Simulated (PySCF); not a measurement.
Isomers of C3H11NOSi3, one GFN2-xTB conformer each. Single-point energies are computed at PBE0/pcSseg-1 (PySCF, gas phase, no added dispersion term), electronic only.

Problem. Rank them by PBE0/pcSseg-1 energy, lowest first (kcal/mol).
A. `[N:1]#[C:2][CH2:3][SiH2:4][CH2:5][SiH2:6][O:7][SiH3:8]` with C2–C3–Si4–C5 -177°, C3–Si4–C5–Si6 59°, Si4–C5–Si6–O7 176°
B. `[CH3:1][N:2]1[SiH2:3][C:4](=[O:5])[SiH2:6][C@H:7]1[SiH3:8]` with C1–N2–Si3–C4 -176°, N2–Si3–C4–O5 179°, Si3–C4–Si6–C7 -12°, C4–Si6–C7–Si8 -101°
C. `[CH3:1][CH2:2][SiH2:3][Si@@H:4]([C:5]#[N:6])[O:7][SiH3:8]` with C1–C2–Si3–Si4 55°, C2–Si3–Si4–C5 44°
D. `[CH3:1][NH:2][Si@@H:3]1[C:4](=[O:5])[SiH2:6][C@@H:7]1[SiH3:8]` with C1–N2–Si3–C4 170°, N2–Si3–C4–O5 83°, Si3–C4–Si6–C7 -9°, C4–Si6–C7–Si8 137°, N2–Si3–C7–Si6 98°
E. `[N:1]#[C:2][Si@H:3]([SiH3:4])[O:5][CH2:6][CH2:7][SiH3:8]` with C2–Si3–O5–C6 -55°, Si3–O5–C6–C7 177°, O5–C6–C7–Si8 179°

Solution. A (0.0), C (3.0), E (38.7), D (49.1), B (61.6).

As drawn, the lowest has a C≡N group and an Si–O bond, which the highest lacks; the highest has a C=O bond, which the lowest lacks. GFN2-xTB itself gives, in the same order: 0.0, 12.1, 50.6, 80.0, 60.0. Both levels put the same isomer lowest; measured from each level's own lowest isomer, the values differ by up to 30.9 kcal/mol (CN[Si@@H]1C(=O)[SiH2][C@@H]1[SiH3]: 80.0 against 49.1).

Problem. Which frontier levels, dipoles and rotational constants go with these structures?

Solution. 
| SMILES | HOMO (eV, PBE0/pcSseg-1) | LUMO (eV) | dipole (D) | A, B, C (MHz) |
| --- | --- | --- | --- | --- |
| N#CC[SiH2]C[SiH2]O[SiH3] | -8.57 | -0.14 | 4.94 | 4588, 347.6, 333.8 |
| CC[SiH2][Si@@H](C#N)O[SiH3] | -8.25 | -1.30 | 3.38 | 1701, 641.2, 514.8 |
| N#C[Si@H]([SiH3])OCC[SiH3] | -8.69 | -1.14 | 3.46 | 1804, 473.0, 395.7 |
| CN[Si@@H]1C(=O)[SiH2][C@@H]1[SiH3] | -6.03 | -1.86 | 2.32 | 1345, 1064, 662.6 |
| CN1[SiH2]C(=O)[SiH2][C@H]1[SiH3] | -6.14 | -1.86 | 3.19 | 1531, 1026, 753.2 |

Timing: 5 timed runs behind this (PBE0/pcSseg-1 NMR shielding; inputs of 19 atoms) took 39 s to 2.2 min of wall time each (median 57 s), on one thread of various AMD EPYC, Arm Neoverse and Intel Xeon processors (where recorded). Some hosts were shared with other jobs.
